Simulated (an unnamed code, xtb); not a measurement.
One start relaxed at several levels (xtb for GFN2-xTB, else the unnamed code in def2-TZVP; correlated levels with the program's default frozen cores; the unnamed code runs restricted): [SiFCl2]+, start shape: trigonal planar.

```xyz
4

Si    -0.0058     0.0805    -0.0739
F     -0.0920     1.2825    -1.1772
Cl    -1.6547    -0.3724     1.0954
Cl     1.7524    -0.9905     0.1556
```
Charge +1, spin multiplicity 1.

MP2 started from a stationary point reached with PBE0-D3(BJ)/def2-TZVP. Bonds are judged by distance (1.2 times the sum of covalent radii, 1.32 for bridging hydrogen, 1.5 where pieces are held stiffly; atoms across a flat four-ring of two O, N, S or halogen bridges, and doubly bridged s-block atoms, are not joined).

| level | first stationary point | lowering from it (kcal/mol) | final structure | point group | Cl–Si bonds (Å) | F–Si bonds (Å) | lowest mode (cm⁻¹) | rough cost (core-s, shared machine) |
|---|---|---|---|---|---|---|---|---|
| GFN2-xTB | minimum | 0.0 | same bonds, planar with angles of 110°, 110° and 139° | C2v | 1.912 | 1.579 | 154 | - |
| PBE0-D3(BJ) | minimum | 0.0 | same bonds, trigonal planar | C2v | 1.934 | 1.536 | 190 | 30 |
| MP2 | minimum | 0.0 | same bonds, trigonal planar | C2v | 1.936 | 1.539 | 194 | 60 (from a pre-relaxed start) |
